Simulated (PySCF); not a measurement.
Constitutional and geometric isomers with formula CH5BN2. Gas-phase values, no solvent. One relaxed conformer stands for each flexible species; it need not be the lowest. Strings in code marks are SMILES.

The HOMO from two functionals at the same geometries (B3LYP-D3(BJ)/def2-TZVP), both in PySCF: PBE-D3(BJ)/def2-TZVP and B3LYP-D3(BJ)/def2-TZVP. B3LYP has the VWN-RPA correlation part, as in Gaussian. 

```tsv
species	B3LYP-D3(BJ)/def2-TZVP (eV)
`B=C(N)N` (N–C–N–H torsion -64°, N–C–N–H torsion -64°)	-4.85
`N=BCN` (N–B–C–N torsion 0°, B–C–N–H torsion -58°)	-6.82
`C=NBN` (C–N–B–N torsion -91°, N–B–N–H torsion -173°)	-6.58
`[H]/N=B/NC` (C–N–B–N torsion 81°)	-6.60
`[H]/N=C/NB` (H–B–N–C torsion 0°, B–N–C–N torsion 0°)	-7.65
`C(N)N=B` (B–N–C–N torsion -12°, N–C–N–H torsion -177°)	-6.74
`[H]/N=C(\B)N` (H–B–C–N torsion -122°, N–C–N–H torsion 7°)	-6.95
`[H]/N=C\BN` (N–C–B–N torsion -180°, C–B–N–H torsion 0°)	-6.92
```

Problem. What does PBE-D3(BJ)/def2-TZVP give for each?

Solution. 
- `B=C(N)N` (N–C–N–H torsion -64°, N–C–N–H torsion -64°): -3.97
- `N=BCN` (N–B–C–N torsion 0°, B–C–N–H torsion -58°): -5.55
- `C=NBN` (C–N–B–N torsion -91°, N–B–N–H torsion -173°): -5.43
- `[H]/N=B/NC` (C–N–B–N torsion 81°): -5.47
- `[H]/N=C/NB` (H–B–N–C torsion 0°, B–N–C–N torsion 0°): -6.36
- `C(N)N=B` (B–N–C–N torsion -12°, N–C–N–H torsion -177°): -5.53
- `[H]/N=C(\B)N` (H–B–C–N torsion -122°, N–C–N–H torsion 7°): -5.99
- `[H]/N=C\BN` (N–C–B–N torsion -180°, C–B–N–H torsion 0°): -5.60
Over these rows, drawn at random from the members with no instability flagged (it was tested for open shells, ions and some series alone), PBE minus B3LYP-D3(BJ): mean +1.15 eV, from +0.88 eV to +1.32 eV.
